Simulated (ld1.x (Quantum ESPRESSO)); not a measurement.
Building the PAW potential for Rh (Z = 45) (revPBE, fully relativistic).

```json
{
  "Element": "rhodium",
  "Generator": "ld1.x (Quantum ESPRESSO) 7.5",
  "Type": "PAW",
  "Functional": "revPBE",
  "Relativity": "fully relativistic",
  "Frozen core": "[Ar] 3d10",
  "Valence charge": "17",
  "Reference configuration": "4s2 4p6 4d8 5s1 5p0",
  "Partial waves": "4s (bound): rcut 1.25, rcutus 1.50 bohr; 5s (bound): rcut 1.25, rcutus 1.50 bohr; 4p (bound): rcut 1.70, rcutus 2.05 bohr; 5p (bound, empty): rcut 1.70, rcutus 2.05 bohr; 4d (bound): rcut 1.15, rcutus 1.25 bohr; 4d channel at 1.4 Ry: rcut 1.15, rcutus 1.25 bohr",
  "Local potential": "all-electron potential smoothed inside 0.95 bohr (lloc = -2)",
  "Core correction": "Bessel-smoothed model core, default radius (core density twice the valence density)",
  "Augmentation charge": "PSQ, inside the norm-conserving radii"
}
```

Open shells are filled in proportion to 2j + 1 (rel_dist='average').

All-electron outer shells of the reference configuration (revPBE, scalar-relativistic, ld1.x):

```csv
shell,level (eV),outermost node (bohr),outermost maximum (bohr)
3p,-482.79,0.15,0.34
3d,-300.50,–,0.29
4s,-82.43,0.47,0.88
4p,-50.36,0.47,0.94
4d,-5.88,0.46,1.14
5s,-4.19,1.19,2.63
5p,-0.82,1.35,3.98
```

Calculated quality:

- Configuration tests: test run stopped at test 3 of 7 (negative rho)
- Density cutoff estimated by the generator: 324 Ry

The ghost test of this file was not conclusive.

Generation and tests took about 1.5 s on one core of a shared server CPU.
